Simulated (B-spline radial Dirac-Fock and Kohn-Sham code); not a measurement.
# Photoabsorption cross section of Mt⁷⁺ by shell

System: the Mt⁷⁺ ion in the configuration [Rn] 5f14 6d2 (predicted ground configuration).

Level of theory: the independent-particle Dirac-Slater model, thresholds from Dirac-Fock; a radial B-spline solver.

Computed thresholds (eV): K 177409.0, L1 35878.6, L2 34812.1, L3 25637.4, M1 9692.7, M2 9194.5, M3 6975.2, M4 6218.2, M5 5829.3, N1 2831.9, N2 2593.2, N3 1963.6, N4 1595.1, N5 1490.3, N6 1005.1, N7 975.4, O1 794.9, O2 689.3, O3 516.2, O4 361.2, O5 335.8, O6 152.6, O7 147.7, P1 215.5, P2 176.1, P3 138.5, P4 93.89, P5 90.69.

```csv
photon energy (eV),total (b),K (%),L (%),M (%),N (%),O (%),P (%)
140,445400,–,–,–,–,–,100.0
179,1.233e+07,–,–,–,–,95.3,4.7
600,1.115e+06,–,–,–,–,93.5,6.5
1000,2.879e+06,–,–,–,73.2,25.6,1.3
1140,3.510e+06,–,–,–,81.5,17.6,0.9
1670,1.979e+06,–,–,–,82.2,16.9,0.9
5414.7,156700,–,–,–,79.7,18.7,1.6
8047.8,202500,–,–,70.4,23.3,5.7,0.6
16200,38310,–,–,72.4,21.2,5.6,0.8
40000,14040,–,72.7,19.7,5.7,1.6,0.3
59318.2,5235,–,73.6,19.1,5.5,1.5,0.3
126000,752.4,–,74.2,18.6,5.4,1.5,0.3
155000,440.4,–,74.2,18.6,5.4,1.5,0.3
```
